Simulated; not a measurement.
Saddle point of C2H10OSi, singlet (CH₆Si ([CH3][SiH3]) + CH₄O ([CH3][OH]) → CH₆OSi ([CH3][O][SiH3]) + CH₄; bonds formed: Si1–O7, C2–H6; bonds broken: Si1–C2, H6–O7), PBE0-D4/def2-TZVP structure:

Si1  (-0.895, 0.549, 0.625)
C2  (-0.248, -1.554, 0.875)
H3  (-1.049, 1.939, 0.042)
H4  (-2.170, -0.057, 0.136)
H5  (-0.864, 0.813, 2.084)
H6  (0.623, -0.552, 0.134)
O7  (0.789, 0.502, -0.140)
C8  (1.105, 0.952, -1.452)
H9  (-0.673, -2.194, 0.097)
H10  (-0.889, -1.635, 1.755)
H11  (0.715, -1.986, 1.186)
H12  (0.702, 0.269, -2.204)
H13  (0.666, 1.941, -1.588)
H14  (2.188, 1.014, -1.550)
(Å)

Energies are electronic, without zero-point energy. Barriers and step energies count from the start structure reached by relaxing down the imaginary mode; all methods use the PBE0-D4 structures, on which another method's saddle can fall below an end. Computed with an electronic-structure code (basis: def2-TZVPP, with def2-QZVPP for the basis limit); correlated methods freeze the cores. B3LYP uses VWN-RPA correlation. Extrapolation: Hartree–Fock as exp(−7.88 √X), correlation as X^−2.97.

```tsv
method	barrier (eV)	step energy (eV)
SPW92	1.364	-0.738
PBE-D4	?	-0.779
BLYP-D4	1.896	-0.914
r2SCAN-D4	1.837	-0.889
B97M-V	2.020	-0.900
PBE0-D4	?	-0.810
B3LYP-D4	2.010	-0.930
r2SCAN0-D4	1.945	-0.890
BHLYP-D4	2.198	-0.978
CAM-B3LYP-D4	2.030	-0.947
wB97X-V	2.037	-0.887
wB97M-V	1.971	-0.874
B2PLYP	?	-0.945
PBE-QIDH	1.978	-0.872
RPA on PBE	2.046	-0.916
HF	2.746	-1.075
MP2	1.940	-0.934
CCSD	2.159	-0.920
CCSD(T)	2.039	-0.902
```

(1) Fill in the withheld barriers. (Judge from chemistry; the value comes from the calculation.)

No T1 diagnostic of these runs exceeds 0.012.

Answers

(1) Computed: B2PLYP 2.049; PBE0-D4 1.894; PBE-D4 1.734 eV. Each is the energy of the saddle less that of the start structure, by the same method.

For comparison, the barrier by CCSD(T) at an estimated basis limit (MP2 extrapolated from triple and quadruple zeta, plus CCSD(T) − MP2 in triple zeta) is 2.021 eV.

Labels in which every atom is bracketed show which atoms are joined, not bond orders.

For scale, one of the runs: CCSD(T)/def2-TZVPP, 275 basis functions, launched by `dft run in.yaml --threads 8 --pin off --events-out ev --progress --plain --max-ram 19148MiB`. Time: 100 s of wall clock on 8 CPU threads of an Arm Neoverse V2; the host was shared. Peak host memory: 7.6 GiB.
